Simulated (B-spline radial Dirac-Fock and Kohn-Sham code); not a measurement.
**Electron momentum distribution of Np⁺: Compton profiles**

System: the Np⁺ ion, configuration 1s2 2s2 2p6 3s2 3p6 3d10 4s2 4p6 4d10 4f14 5s2 5p6 5d10 5f3 6s2 6p6 6d1 7s1 7p1 (an excited configuration).

The run's input, task.json:

```json
{"items": [{
  "Z": 93,
  "q": 1,
  "cfg": [[1, 0, 2], [2, 0, 2], [2, 1, 6], [3, 0, 2], [3, 1, 6], [3, 2, 10], [4, 0, 2], [4, 1, 6], [4, 2, 10], [4, 3, 14], [5, 0, 2], [5, 1, 6], [5, 2, 10], [5, 3, 3], [6, 0, 2], [6, 1, 6], [6, 2, 1], [7, 0, 1], [7, 1, 1]],
  "A": 237,
  "rrms": 5.7436,
  "do": ["scatter"],
  "s": [0.0, 0.05, 0.1, 0.15, 0.2, 0.25, 0.3, 0.35, 0.4, 0.45, 0.5, 0.6, 0.7, 0.8, 0.9, 1.0, 1.1, 1.2, 1.4, 1.6, 1.8, 2.0, 2.5, 3.0, 3.5, 4.0, 5.0, 6.0],
  "pz": [0, 0.1, 0.14, 0.2, 0.29, 0.41, 0.57, 0.82, 1.2, 1.6, 2.3, 3.3, 4.7, 6.6, 9.4, 13.0, 19.0, 27.0, 38.0, 54.0, 77.0],
  "hv_scatter": [2000, 5000, 17479.3, 20000, 30000, 50000, 100000, 500000]
}]}
```

Run with: `python xray_run.py task.json out`

The computed values come from an atomic code on a B-spline grid: the impulse approximation on configuration-average Dirac-Fock orbitals. pz is in atomic units of momentum; subshell profiles are per electron, for a selection of subshells; open shells are spread over both j values by their weights.

```csv
pz,J total,J 4f5/2,J 6p3/2,J 6d5/2,J 7p3/2
0.29,11.33,0.0462,0.413,0.459,0.867
0.41,10.46,0.0462,0.403,0.450,0.501
0.57,9.547,0.0462,0.373,0.417,0.161
0.82,8.521,0.0462,0.291,0.313,0.0395
1.2,7.087,0.0462,0.146,0.140,0.0312
1.6,6.001,0.0462,0.0535,0.0436,0.0115
2.3,4.925,0.0462,0.0216,0.00838,0.00221
3.3,3.656,0.0460,0.0159,0.00691,0.00169
4.7,2.556,0.0446,0.00343,0.00226,0.000362
6.6,1.914,0.0391,0.00204,0.000517,0.000195
9.4,1.220,0.0258,0.000709,0.000399,6.93e-05
13,0.7060,0.0118,0.000212,0.000102,2.01e-05
19,0.3480,0.00258,0.000119,3.55e-05,1.14e-05
27,0.1626,0.000341,1.86e-05,2.32e-05,1.77e-06
38,0.06997,2.84e-05,1.38e-05,5.88e-06,1.31e-06
54,0.02697,1.44e-06,6.23e-06,< 1e-6,< 1e-6
77,0.01008,< 1e-6,1.30e-06,< 1e-6,< 1e-6
```

Q: What is the peak value J(0), and which subshell contributes most to it?

A: J(0) = 12.55. The 6p3/2 subshell gives the largest part, 13 %.

Mean momentum ⟨p⟩ by subshell (a.u.): 1s1/2 114, 2s1/2 40.4, 2p1/2 52.3, 2p3/2 41.9, 3s1/2 20.0, 3p1/2 23.8, 3p3/2 20.6, 3d3/2 24.8, 3d5/2 23.8, 4s1/2 10.7, 4p1/2 12.0, 4p3/2 10.7, 4d3/2 12.1, 4d5/2 11.7, 4f5/2 12.8, 4f7/2 12.6, 5s1/2 5.34, 5p1/2 5.75, 5p3/2 5.15, 5d3/2 5.22, 5d5/2 5.04, 5f5/2 3.96, 5f7/2 3.88, 6s1/2 2.31, 6p1/2 2.36, 6p3/2 2.04, 6d3/2 1.59, 6d5/2 1.53, 7s1/2 0.793, 7p1/2 0.715, 7p3/2 0.647.
